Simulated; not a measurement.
Task: These are the eigenvalues of the occupied orbitals of an atom or ion with whole-number occupations (eV). Calculated with a radial shooting solver on a logarithmic mesh with Libxc functionals: Dirac Kohn-Sham, PBEsol, spin-unpolarised, spherical densities, point nucleus.

orbital  eigenvalue
1s1/2     -113381.7
2s1/2     -25985.93
2p1/2     -25333.31
2p3/2     -22017.95
3s1/2     -10356.71
3p1/2     -10114.93
3p3/2     -9225.551

Which element is it, and in what charge state? The configuration may be excited. Open shells, if any, are shared by 2j + 1.

Result: Z = 89, actinium, charge +73: Ac73+ in [Ne] 3s2 3p4. The list shows which subshells hold electrons but not how many an open one holds; the 1s level, -4166.7 hartree, gives Z - s = 91.3 by -(Z - s)^2/2, which with screening and relativity narrows Z to a few neighbours, and the depths of the outer levels then fix element, charge and occupations together.

The run behind this took 0.05 s (wall time) on one thread (processor not recorded).
